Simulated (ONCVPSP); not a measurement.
## Varying the ONCV potential for U (Z = 92)

Base potential:

* Element: uranium (U)
* Generator: ONCVPSP 4.0.1
* Type: optimised norm-conserving Vanderbilt (ONCV)
* Functional: PBE
* Relativity: scalar-relativistic
* Frozen core: [Xe] 4f14 5d10
* Valence charge: 14
* Reference configuration: 5f3 6s2 6p6 6d1 7s1.5 (charge +0.5)
* Partial waves: 6s+7s: rc 2.45 bohr, ncon 3, nbas 8, qcut 4.6 1/bohr, 2 projectors; 6p: rc 2.90 bohr, ncon 4, nbas 8, qcut 5.7 1/bohr, 2 projectors, debl 3.3 Ha; 6d: rc 3.10 bohr, ncon 5, nbas 8, qcut 3.3 1/bohr, 2 projectors, debl 3.9 Ha; 5f: rc 1.30 bohr, ncon 3, nbas 7, qcut 8.2 1/bohr, 2 projectors, debl 1 Ha
* Local potential: polynomial inside 1.20 bohr (lpopt 4, dvloc0 2 Ha)
* Core correction: none

Cutoffs, loose and tight: the cutoffs (Ha) at which the residual kinetic energy of the hardest occupied pseudo-wave falls to 1 and 0.1 mHa per electron. They do not see the model core or the augmentation charge, which bear on the density cutoff. Test errors are all-electron minus pseudo excitation energies from the reference, over the configurations 5f3 6s2 6p6 6d1 7s2; 5f3 6s2 6p6 6d1 7s1; 5f3 6s2 6p6 6d1 7s0; 5f4 6s2 6p6 6d1 7s0. A dash means not determined; rows that change the core or the reference have their own tests.

A true bound ghost makes a file unfit for plane-wave use even where its test errors are small: the radial tests pick states by their node count and pass the ghost by.

```
    change    outcome  cutoff, loose  cutoff, tight  bound ghosts  GHOST(+) flags above zero  largest test error (meV)
      base  generated         118 Ha         190 Ha             s                       p, d                       +15
d: rc 2.16  generated         118 Ha         190 Ha             s                       p, d                       +14
d: rc 2.44  generated         118 Ha         190 Ha             s                       p, d                       +14
d: rc 2.92  generated         118 Ha         190 Ha             s                       p, d                       +15
d: rc 3.56  generated         118 Ha         190 Ha             s                       p, d                       +14
d: rc 3.74  generated         118 Ha         190 Ha             s                       p, d                       +13
d: rc 4.08  generated         118 Ha         190 Ha             s                       p, d                       -16
d: rc 4.48  generated         118 Ha         190 Ha             s                       p, d                       -53
```

Reading the sweep of the d radius (base included, trends over the rows without a ghost): Bound ghosts are found at 2.16, 2.44, 2.92, 3.1, 3.56, 3.74, 4.08, 4.48 bohr. Every judged row has one, so this setting neither creates nor removes them.

Time and hardware: 8 timed runs behind this took 7.9 to 8.3 s of wall time each (median 8.1 s), on one thread (processor not recorded).
